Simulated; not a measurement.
Geometry optimisation, RKS revPBE/def2-SVP.

Input file:

```yaml
crystal:
  periodic: [false, false, false]
  atoms:
    - { symbol: Ta, position_ang: [0.0, 0.0, 0.0] }
    - { symbol: O, position_ang: [2.37, 0.0, 0.0] }
    - { symbol: H, position_ang: [2.7071, -0.5308, 0.7903] }
    - { symbol: Cl, position_ang: [0.0, 0.0, 2.47] }
    - { symbol: O, position_ang: [0.0, 0.0, -2.02] }
    - { symbol: H, position_ang: [-0.6343, -0.71, -2.3571] }
    - { symbol: Cl, position_ang: [-1.235, 2.139, 0.0] }
    - { symbol: O, position_ang: [-1.01, -1.7493, 0.0] }
    - { symbol: H, position_ang: [-1.6563, -1.7655, 0.776] }
    - { symbol: H, position_ang: [0.6622, 1.6413, 1.1303] }
    - { symbol: H, position_ang: [1.6714, 1.2408, 0.8545] }
basis:
  gaussian: { orbitals: def2-SVP }
hamiltonian:
  xc: revpbe
relax:
  f_tol: 0.15
  max_steps: 25
  restrain:
    - { distance: [0, 9], at: 1.8, k: 30.0 }
    - { distance: [10, 1], at: 1.01, k: 30.0 }
    - { distance: [0, 1], at: 3.22, k: 30.0 }
    - { distance: [10, 9], at: 1.86, k: 30.0 }
```

Run as:

```bash
$ dft run input.yaml --threads 4 --pin off --max-ram 5120MiB --backend cpu --events-out ev --progress --plain --runs-dir out
```

Problem. Where does it end, and by what steps?

Solution. The run ended unconverged. The restraints hold the end off the free minimum; the threshold counts their pulls, which the force column leaves out. Restrained pairs: Ta1–H10 (2.10 → 1.80 Å), O2–H11 (1.66 → 0.99 Å), Ta1–O2 (2.37 → 3.21 Å), H10–H11 (1.12 → 1.86 Å). After 24 steps the energy has fallen by 2.661 eV (the restraints' own energy left out); H6 moved furthest, 1.68 Å.

```json
{"step": "0", "energy less start (eV)": "0.0000", "largest force component (eV/Å)": "2.937", "accepted": "yes"}
{"step": "1", "energy less start (eV)": "0.6797", "largest force component (eV/Å)": "2.800", "accepted": "yes"}
{"step": "2", "energy less start (eV)": "0.5744", "largest force component (eV/Å)": "2.770", "accepted": "yes"}
{"step": "3", "energy less start (eV)": "-0.0906", "largest force component (eV/Å)": "2.215", "accepted": "yes"}
{"step": "4", "energy less start (eV)": "-0.8717", "largest force component (eV/Å)": "1.185", "accepted": "yes"}
{"step": "5", "energy less start (eV)": "-1.4598", "largest force component (eV/Å)": "1.734", "accepted": "yes"}
{"step": "6", "energy less start (eV)": "-1.7841", "largest force component (eV/Å)": "2.143", "accepted": "yes"}
{"step": "7", "energy less start (eV)": "-1.9872", "largest force component (eV/Å)": "1.148", "accepted": "yes"}
{"step": "8", "energy less start (eV)": "-2.0824", "largest force component (eV/Å)": "0.779", "accepted": "yes"}
{"step": "9", "energy less start (eV)": "-2.1531", "largest force component (eV/Å)": "0.922", "accepted": "yes"}
{"step": "10", "energy less start (eV)": "-2.2591", "largest force component (eV/Å)": "0.777", "accepted": "yes"}
{"step": "11", "energy less start (eV)": "-2.3458", "largest force component (eV/Å)": "1.482", "accepted": "yes"}
{"step": "12", "energy less start (eV)": "-2.4285", "largest force component (eV/Å)": "1.068", "accepted": "yes"}
{"step": "13", "energy less start (eV)": "-2.4892", "largest force component (eV/Å)": "0.634", "accepted": "yes"}
{"step": "14", "energy less start (eV)": "-2.4861", "largest force component (eV/Å)": "0.645", "accepted": "no"}
{"step": "15", "energy less start (eV)": "-2.5162", "largest force component (eV/Å)": "0.492", "accepted": "yes"}
{"step": "16", "energy less start (eV)": "-2.5289", "largest force component (eV/Å)": "0.515", "accepted": "yes"}
{"step": "17", "energy less start (eV)": "-2.5359", "largest force component (eV/Å)": "0.675", "accepted": "yes"}
{"step": "18", "energy less start (eV)": "-2.5400", "largest force component (eV/Å)": "0.652", "accepted": "yes"}
{"step": "19", "energy less start (eV)": "-2.5454", "largest force component (eV/Å)": "1.078", "accepted": "yes"}
{"step": "20", "energy less start (eV)": "-2.5836", "largest force component (eV/Å)": "0.578", "accepted": "yes"}
{"step": "21", "energy less start (eV)": "-2.6129", "largest force component (eV/Å)": "0.657", "accepted": "yes"}
{"step": "22", "energy less start (eV)": "-2.5828", "largest force component (eV/Å)": "1.291", "accepted": "no"}
{"step": "23", "energy less start (eV)": "-2.6428", "largest force component (eV/Å)": "0.500", "accepted": "yes"}
{"step": "24", "energy less start (eV)": "-2.6612", "largest force component (eV/Å)": "0.522", "accepted": "yes"}
```

```xyz
11
Properties=species:S:1:pos:R:3
Ta -0.685 0.476 0.174
O 2.185 -0.944 0.419
H 2.344 -0.936 1.386
Cl -0.217 0.916 2.464
O -0.339 0.391 -1.702
H 0.319 0.670 -2.365
Cl -2.628 1.740 0.053
O -0.964 -1.387 0.429
H -0.223 -2.030 0.489
H 0.886 1.341 0.084
H 2.198 0.029 0.214
```

Run time: 51 s on 4 threads of Arm Neoverse V2 (shared host), peak memory 0.21 GiB.
